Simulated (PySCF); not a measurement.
Compound: C₂H₁₀BN.
Bonds: B1–N2, N2–C3, N2–C4. Hydrogens: H5, H6, H7 on B1; H8 on N2; H9, H10, H11 on C3; H12, H13, H14 on C4.

Computed by this run: PySCF 2.14.0, PBE0-D3(BJ)/def2-SVP geometry optimisation, gas phase; density fitting, grid level 1; the optimiser is geomeTRIC in internal coordinates, started from a GFN2-xTB structure with every atom displaced at random (about 0.01 Å).

Step 3: E = -4394.8937 eV
```
atom  x, y, z in Å  |  force x, y, z in eV/Å
B1     -0.0431    1.4230   -0.6546   -0.032   0.030   0.014
N2      0.0544    0.0580    0.2302   -0.041  -0.029   0.010
C3      1.2128   -0.7562   -0.1503    0.038   0.023   0.005
C4     -1.1961   -0.7095    0.1846   -0.020   0.005   0.028
H5      1.0040    2.0267   -0.4508    0.009   0.001   0.003
H6     -0.1669    1.0530   -1.8182   -0.004  -0.001  -0.001
H7     -1.0283    2.0216   -0.2342    0.017  -0.005  -0.009
H8      0.1926    0.3825    1.1887    0.021  -0.026   0.008
H9      2.1180   -0.1403   -0.0797   -0.017  -0.016  -0.001
H10     1.0884   -1.0648   -1.1960    0.000  -0.007  -0.019
H11     1.3065   -1.6475    0.4906   -0.003   0.011  -0.005
H12    -1.0907   -1.6822    0.6921   -0.005   0.041   0.014
H13    -1.9961   -0.1240    0.6545    0.020   0.007  -0.020
H14    -1.4644   -0.8665   -0.8679    0.017  -0.034  -0.026
```

Step 4: E = -4394.8961 eV
```
atom  x, y, z in Å  |  force x, y, z in eV/Å
B1     -0.0440    1.4246   -0.6491   -0.045   0.012   0.026
N2      0.0541    0.0559    0.2334    0.041   0.031  -0.043
C3      1.2120   -0.7561   -0.1553    0.021   0.018   0.033
C4     -1.1932   -0.7108    0.1857   -0.110   0.006  -0.025
H5      1.0049    2.0248   -0.4473    0.017   0.007   0.003
H6     -0.1731    1.0575   -1.8128   -0.003  -0.003  -0.004
H7     -1.0269    2.0234   -0.2236    0.020  -0.004  -0.008
H8      0.1956    0.3799    1.1915    0.014  -0.033   0.014
H9      2.1178   -0.1414   -0.0856   -0.012  -0.001  -0.003
H10     1.0823   -1.0604   -1.2015    0.004  -0.009  -0.019
H11     1.3091   -1.6491    0.4824   -0.007   0.001  -0.007
H12    -1.0996   -1.6693    0.7204   -0.008   0.018   0.020
H13    -2.0032   -0.1108    0.6186    0.029   0.000   0.018
H14    -1.4446   -0.8944   -0.8675    0.040  -0.042  -0.005
```

Task: Estimate the geometry and energy of step 5. (The exact step hangs on the optimiser's Hessian estimate; all steps are aligned on step 4, rigid shifts and turns removed.)

Result: E = -4394.8983 eV, largest force 0.139 eV/Å
```
atom  x, y, z in Å  |  force x, y, z in eV/Å
B1     -0.0457    1.4283   -0.6414   -0.033  -0.018   0.025
N2      0.0535    0.0530    0.2342    0.093   0.076  -0.070
C3      1.2115   -0.7557   -0.1628   -0.001   0.006   0.040
C4     -1.1922   -0.7131    0.1860   -0.127  -0.008  -0.052
H5      1.0075    2.0221   -0.4428    0.014   0.007  -0.001
H6     -0.1842    1.0674   -1.8060   -0.001  -0.001  -0.005
H7     -1.0229    2.0283   -0.2064    0.012   0.001   0.000
H8      0.1996    0.3724    1.1932   -0.002  -0.028   0.012
H9      2.1165   -0.1411   -0.0906    0.000   0.007  -0.003
H10     1.0793   -1.0534   -1.2110    0.006  -0.003  -0.009
H11     1.3108   -1.6526    0.4690   -0.008  -0.006  -0.008
H12    -1.1160   -1.6466    0.7647   -0.006  -0.003   0.017
H13    -2.0109   -0.0917    0.5681    0.014   0.000   0.038
H14    -1.4157   -0.9436   -0.8649    0.040  -0.030   0.015
```

The energy changes by -0.0022 eV. The first-order estimate −F·Δx gives -0.0038 eV and the mean of the old and new forces, exact on a quadratic surface, -0.0025 eV. The step makes an angle of 78° with the force vector and moves no atom by more than 0.057 Å.

The cost below is that of the whole optimisation. On Arm Neoverse V1, one thread (shared host), this took 35 s of wall time and 0.50 GiB of memory at its peak.
